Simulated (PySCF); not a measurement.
PySCF input file for C3H6BNO, SMILES O(B(C)C)C#N, M06-2X/def2-TZVP. Coordinates come from a B3LYP-D3(BJ)/def2-SVP optimisation. The structure was generated by enumeration, and PubChem lists no compound with its InChIKey, so it may never have been made. One conformer was computed; it need not be the lowest.

```python
import numpy as np
from pyscf import gto, scf, dft, lo
from pyscf.data import radii
from pyscf.prop.polarizability import rks as pol

mol = gto.M(
    atom='''
    C     0.70090595   -2.19542737   -0.00000000
    B    -0.03789182   -0.82173946   -0.00000000
    C    -1.58622797   -0.60151495    0.00000000
    O     0.80443990    0.31280522    0.00000000
    C     0.37331086    1.52756606    0.00000000
    N     0.02833519    2.63708036   -0.00000000
    H     0.38498324   -2.78677684    0.87828472
    H     1.79724808   -2.11445153    0.00000000
    H     0.38498325   -2.78677684   -0.87828472
    H    -1.89076374   -0.00452273   -0.87870922
    H    -2.15802653   -1.53999878   -0.00000000
    H    -1.89076374   -0.00452273    0.87870922
    ''',
    basis='def2-TZVP',
    charge=0,
    spin=0,
    symmetry=True,
    max_memory=1600,
    verbose=4,
)
mf = dft.RKS(mol, xc='m06-2x').density_fit(auxbasis='def2-universal-jkfit')
mf.grids.level = 4
mf.conv_tol = 1e-10
mf.max_cycle = 100
mf.kernel()
mf.analyze()

# [left out here: the lines that compute and print the populations, bond orders and multipoles]
```

It prints:

```
[...]
MO #189 (A" #65), energy= 4.26271028614234 occ= 0
MO #190 (A' #125), energy= 4.30295030862181 occ= 0
MO #191 (A' #126), energy= 4.37818115565266 occ= 0
MO #192 (A' #127), energy= 4.40176679676502 occ= 0
MO #193 (A" #66), energy= 4.46095128952235 occ= 0
MO #194 (A' #128), energy= 4.46497584876678 occ= 0
MO #195 (A' #129), energy= 4.50082720598099 occ= 0
MO #196 (A" #67), energy= 4.60847321065302 occ= 0
MO #197 (A' #130), energy= 4.62883557207829 occ= 0
MO #198 (A' #131), energy= 4.93510763954287 occ= 0
MO #199 (A" #68), energy= 4.98361780626251 occ= 0
MO #200 (A' #132), energy= 5.04128858283775 occ= 0
MO #201 (A" #69), energy= 5.28208227327006 occ= 0
MO #202 (A' #133), energy= 5.33793464239753 occ= 0
MO #203 (A' #134), energy= 5.34705199202966 occ= 0
MO #204 (A" #70), energy= 5.4156604151659 occ= 0
MO #205 (A' #135), energy= 5.52531469268523 occ= 0
MO #206 (A" #71), energy= 5.67652067467443 occ= 0
MO #207 (A' #136), energy= 5.71077090735158 occ= 0
MO #208 (A' #137), energy= 5.79437590048365 occ= 0
MO #209 (A" #72), energy= 6.33146031390861 occ= 0
MO #210 (A' #138), energy= 6.52036283425839 occ= 0
MO #211 (A" #73), energy= 6.54623815964256 occ= 0
MO #212 (A' #139), energy= 6.62555968439972 occ= 0
MO #213 (A" #74), energy= 6.86004277630141 occ= 0
MO #214 (A' #140), energy= 6.99323763376822 occ= 0
MO #215 (A' #141), energy= 7.04024364946635 occ= 0
MO #216 (A' #142), energy= 7.26760283464874 occ= 0
MO #217 (A' #143), energy= 15.4605447496461 occ= 0
MO #218 (A' #144), energy= 22.3525493648054 occ= 0
MO #219 (A' #145), energy= 22.498705593683 occ= 0
MO #220 (A' #146), energy= 23.4578835701537 occ= 0
MO #221 (A' #147), energy= 32.2830752971236 occ= 0
MO #222 (A' #148), energy= 44.3485466381244 occ= 0
 ** Mulliken pop on meta-lowdin orthogonal AOs  **
 ** Mulliken pop  **
pop of  0 C 1s            1.99995
pop of  0 C 2s            1.02467
pop of  0 C 3s            0.00191
pop of  0 C 4s            0.00131
pop of  0 C 5s            0.00003
pop of  0 C 2px           1.13681
pop of  0 C 2py           1.17405
pop of  0 C 2pz           1.11451
pop of  0 C 3px           0.00208
pop of  0 C 3py           0.00189
pop of  0 C 3pz           0.00123
pop of  0 C 4px           0.00034
pop of  0 C 4py           0.00037
pop of  0 C 4pz           0.00017
pop of  0 C 3dxy          0.00084
pop of  0 C 3dyz          0.00048
pop of  0 C 3dz^2         0.00075
pop of  0 C 3dxz          0.00076
pop of  0 C 3dx2-y2       0.00080
pop of  0 C 4dxy          0.00015
pop of  0 C 4dyz          0.00029
pop of  0 C 4dz^2         0.00012
pop of  0 C 4dxz          0.00002
pop of  0 C 4dx2-y2       0.00041
pop of  0 C 4f-3          0.00002
pop of  0 C 4f-2          0.00002
pop of  0 C 4f-1          0.00083
pop of  0 C 4f+0          0.00001
pop of  0 C 4f+1          0.00031
pop of  0 C 4f+2          0.00002
pop of  0 C 4f+3          0.00084
pop of  1 B 1s            1.99977
pop of  1 B 2s            0.77194
pop of  1 B 3s            0.00413
pop of  1 B 4s            0.00030
pop of  1 B 5s            0.00086
pop of  1 B 2px           0.78303
pop of  1 B 2py           0.69873
pop of  1 B 2pz           0.28432
pop of  1 B 3px           0.00871
pop of  1 B 3py           0.00647
pop of  1 B 3pz           0.00309
pop of  1 B 4px           0.00127
pop of  1 B 4py           0.00154
pop of  1 B 4pz           0.00006
pop of  1 B 3dxy          0.00183
pop of  1 B 3dyz          0.00231
pop of  1 B 3dz^2         0.00117
pop of  1 B 3dxz          0.00092
pop of  1 B 3dx2-y2       0.00203
pop of  1 B 4dxy          0.00049
pop of  1 B 4dyz          0.00013
pop of  1 B 4dz^2         0.00009
pop of  1 B 4dxz          0.00022
pop of  1 B 4dx2-y2       0.00069
pop of  1 B 4f-3          0.00020
pop of  1 B 4f-2          0.00009
pop of  1 B 4f-1          0.00037
pop of  1 B 4f+0          0.00024
pop of  1 B 4f+1          0.00028
pop of  1 B 4f+2          0.00009
pop of  1 B 4f+3          0.00039
pop of  2 C 1s            1.99995
pop of  2 C 2s            1.02559
pop of  2 C 3s            0.00169
pop of  2 C 4s            0.00109
pop of  2 C 5s            0.00002
pop of  2 C 2px           1.18374
pop of  2 C 2py           1.13008
pop of  2 C 2pz           1.12296
pop of  2 C 3px           0.00174
pop of  2 C 3py           0.00216
pop of  2 C 3pz           0.00107
pop of  2 C 4px           0.00034
pop of  2 C 4py           0.00041
pop of  2 C 4pz           0.00017
pop of  2 C 3dxy          0.00051
pop of  2 C 3dyz          0.00122
pop of  2 C 3dz^2         0.00083
pop of  2 C 3dxz          0.00001
pop of  2 C 3dx2-y2       0.00094
pop of  2 C 4dxy          0.00046
pop of  2 C 4dyz          0.00015
pop of  2 C 4dz^2         0.00011
pop of  2 C 4dxz          0.00019
pop of  2 C 4dx2-y2       0.00010
pop of  2 C 4f-3          0.00007
pop of  2 C 4f-2          0.00002
pop of  2 C 4f-1          0.00090
pop of  2 C 4f+0          0.00001
pop of  2 C 4f+1          0.00023
pop of  2 C 4f+2          0.00000
pop of  2 C 4f+3          0.00071
pop of  3 O 1s            1.99998
pop of  3 O 2s            1.50879
pop of  3 O 3s            0.00359
pop of  3 O 4s            0.00061
pop of  3 O 5s            0.00003
pop of  3 O 2px           1.73142
pop of  3 O 2py           1.31399
pop of  3 O 2pz           1.72728
pop of  3 O 3px           0.00390
pop of  3 O 3py           0.00482
pop of  3 O 3pz           0.00246
pop of  3 O 4px           0.00091
pop of  3 O 4py           0.00038
pop of  3 O 4pz           0.00092
pop of  3 O 3dxy          0.00304
pop of  3 O 3dyz          0.00023
pop of  3 O 3dz^2         0.00263
pop of  3 O 3dxz          0.00205
pop of  3 O 3dx2-y2       0.00208
pop of  3 O 4dxy          0.00017
pop of  3 O 4dyz          0.00006
pop of  3 O 4dz^2         0.00026
pop of  3 O 4dxz          0.00013
pop of  3 O 4dx2-y2       0.00006
pop of  3 O 4f-3          0.00022
pop of  3 O 4f-2          0.00000
pop of  3 O 4f-1          0.00027
pop of  3 O 4f+0          0.00020
pop of  3 O 4f+1          0.00013
pop of  3 O 4f+2          0.00012
pop of  3 O 4f+3          0.00057
pop of  4 C 1s            1.99994
pop of  4 C 2s            0.82899
pop of  4 C 3s            0.01149
pop of  4 C 4s            0.00143
pop of  4 C 5s            0.00036
pop of  4 C 2px           0.95309
pop of  4 C 2py           0.90096
pop of  4 C 2pz           0.96212
pop of  4 C 3px           0.00482
pop of  4 C 3py           0.01510
pop of  4 C 3pz           0.00232
pop of  4 C 4px           0.00024
pop of  4 C 4py           0.00080
pop of  4 C 4pz           0.00015
pop of  4 C 3dxy          0.00330
pop of  4 C 3dyz          0.00503
pop of  4 C 3dz^2         0.00070
pop of  4 C 3dxz          0.00048
pop of  4 C 3dx2-y2       0.00280
pop of  4 C 4dxy          0.00055
pop of  4 C 4dyz          0.00011
pop of  4 C 4dz^2         0.00008
pop of  4 C 4dxz          0.00005
pop of  4 C 4dx2-y2       0.00012
pop of  4 C 4f-3          0.00180
pop of  4 C 4f-2          0.00022
pop of  4 C 4f-1          0.00175
pop of  4 C 4f+0          0.00050
pop of  4 C 4f+1          0.00023
pop of  4 C 4f+2          0.00057
pop of  4 C 4f+3          0.00222
pop of  5 N 1s            1.99996
pop of  5 N 2s            1.57409
pop of  5 N 3s            0.01604
pop of  5 N 4s            0.00038
pop of  5 N 5s            0.00015
pop of  5 N 2px           1.13929
pop of  5 N 2py           1.39978
pop of  5 N 2pz           1.13228
pop of  5 N 3px           0.00120
pop of  5 N 3py           0.00198
pop of  5 N 3pz           0.00143
pop of  5 N 4px           0.00019
pop of  5 N 4py           0.00128
pop of  5 N 4pz           0.00003
pop of  5 N 3dxy          0.00505
pop of  5 N 3dyz          0.00359
pop of  5 N 3dz^2         0.00250
pop of  5 N 3dxz          0.00032
pop of  5 N 3dx2-y2       0.00612
pop of  5 N 4dxy          0.00012
pop of  5 N 4dyz          0.00006
pop of  5 N 4dz^2         0.00009
pop of  5 N 4dxz          0.00001
pop of  5 N 4dx2-y2       0.00020
pop of  5 N 4f-3          0.00033
pop of  5 N 4f-2          0.00003
pop of  5 N 4f-1          0.00036
pop of  5 N 4f+0          0.00006
pop of  5 N 4f+1          0.00004
pop of  5 N 4f+2          0.00007
pop of  5 N 4f+3          0.00046
pop of  6 H 1s            0.85433
pop of  6 H 2s            0.00365
pop of  6 H 3s            0.00223
pop of  6 H 2px           0.00004
pop of  6 H 2py           0.00028
pop of  6 H 2pz           0.00039
pop of  7 H 1s            0.86453
pop of  7 H 2s            0.00448
pop of  7 H 3s            0.00236
pop of  7 H 2px           0.00064
pop of  7 H 2py           0.00003
pop of  7 H 2pz           0.00000
pop of  8 H 1s            0.85433
pop of  8 H 2s            0.00365
pop of  8 H 3s            0.00223
pop of  8 H 2px           0.00004
pop of  8 H 2py           0.00028
pop of  8 H 2pz           0.00039
pop of  9 H 1s            0.85040
pop of  9 H 2s            0.00375
pop of  9 H 3s            0.00233
pop of  9 H 2px           0.00016
pop of  9 H 2py           0.00021
pop of  9 H 2pz           0.00037
pop of  10 H 1s           0.86476
pop of  10 H 2s           0.00372
pop of  10 H 3s           0.00227
pop of  10 H 2px          0.00024
pop of  10 H 2py          0.00042
pop of  10 H 2pz          0.00001
pop of  11 H 1s           0.85040
pop of  11 H 2s           0.00375
pop of  11 H 3s           0.00233
pop of  11 H 2px          0.00016
pop of  11 H 2py          0.00021
pop of  11 H 2pz          0.00037
 [note: PySCF takes these on meta-Lowdin orbitals]
 ** Mulliken atomic charges  **
charge of    0C =     -0.46597
charge of    1B =      0.42424
charge of    2C =     -0.47747
charge of    3O =     -0.31129
charge of    4C =      0.29771
charge of    5N =     -0.28750
charge of    6H =      0.13909
charge of    7H =      0.12795
charge of    8H =      0.13909
charge of    9H =      0.14278
charge of   10H =      0.12858
charge of   11H =      0.14278
Dipole moment(X, Y, Z, Debye): -0.38496, -4.29726,  0.00000
Mulliken charges [-0.466   0.2344 -0.4976 -0.2284  0.0398 -0.0572  0.1593  0.151   0.1593
  0.177   0.1512  0.177 ] spin [0. 0. 0. 0. 0. 0. 0. 0. 0. 0. 0. 0.]
lowdin charges [-0.2489 -0.6013 -0.2511  0.4499 -0.3203  0.0199  0.1616  0.1481  0.1616
  0.1657  0.1492  0.1657] spin [0. 0. 0. 0. 0. 0. 0. 0. 0. 0. 0. 0.]
meta_lowdin charges [-0.466   0.4242 -0.4775 -0.3113  0.2977 -0.2875  0.1391  0.128   0.1391
  0.1428  0.1286  0.1428] spin [0. 0. 0. 0. 0. 0. 0. 0. 0. 0. 0. 0.]
IAO charges [-0.5878  0.504  -0.599  -0.3275  0.3301 -0.3173  0.168   0.1583  0.168
  0.1722  0.1587  0.1722] spin [0. 0. 0. 0. 0. 0. 0. 0. 0. 0. 0. 0.]
bond order C1-B2: Mayer 1.057, Wiberg (Lowdin) 1.339
bond order C1-C3: Mayer -0.024, Wiberg (Lowdin) 0.113
bond order B2-C3: Mayer 1.071, Wiberg (Lowdin) 1.330
bond order C1-O4: Mayer -0.019, Wiberg (Lowdin) 0.102
bond order B2-O4: Mayer 1.070, Wiberg (Lowdin) 1.548
bond order B2-C5: Mayer 0.027, Wiberg (Lowdin) 0.278
bond order O4-C5: Mayer 1.186, Wiberg (Lowdin) 1.720
bond order O4-N6: Mayer 0.063, Wiberg (Lowdin) 0.195
bond order C5-N6: Mayer 2.960, Wiberg (Lowdin) 3.332
bond order C1-H7: Mayer 0.938, Wiberg (Lowdin) 0.843
bond order B2-H7: Mayer 0.024, Wiberg (Lowdin) 0.137
bond order C1-H8: Mayer 0.961, Wiberg (Lowdin) 0.865
bond order B2-H8: Mayer 0.003, Wiberg (Lowdin) 0.119
bond order C1-H9: Mayer 0.938, Wiberg (Lowdin) 0.843
bond order B2-H9: Mayer 0.024, Wiberg (Lowdin) 0.137
bond order B2-H10: Mayer 0.026, Wiberg (Lowdin) 0.134
bond order C3-H10: Mayer 0.931, Wiberg (Lowdin) 0.840
bond order B2-H11: Mayer 0.001, Wiberg (Lowdin) 0.121
bond order C3-H11: Mayer 0.959, Wiberg (Lowdin) 0.861
bond order B2-H12: Mayer 0.026, Wiberg (Lowdin) 0.134
bond order C3-H12: Mayer 0.931, Wiberg (Lowdin) 0.840
dipole / D [-0.385  -4.2973  0.    ] traceless quadrupole (Buckingham) / D A [[  4.5045   1.2058  -0.    ]
 [  1.2058 -10.5719  -0.    ]
 [ -0.      -0.       6.0674]]
ESP charges [-0.8093  0.8166 -0.7911 -0.3685  0.5113 -0.5148  0.195   0.1964  0.195
  0.19    0.1895  0.19  ]
Isotropic polarizability 55.807549698
Polarizability anisotropy 28.0273521419
```

The run converged. Polarizabilities are in bohr³. The printed anisotropy uses only the diagonal elements of the tensor; it leaves out the xy element (−3.24 bohr³ in this frame), so the full anisotropy is slightly larger.
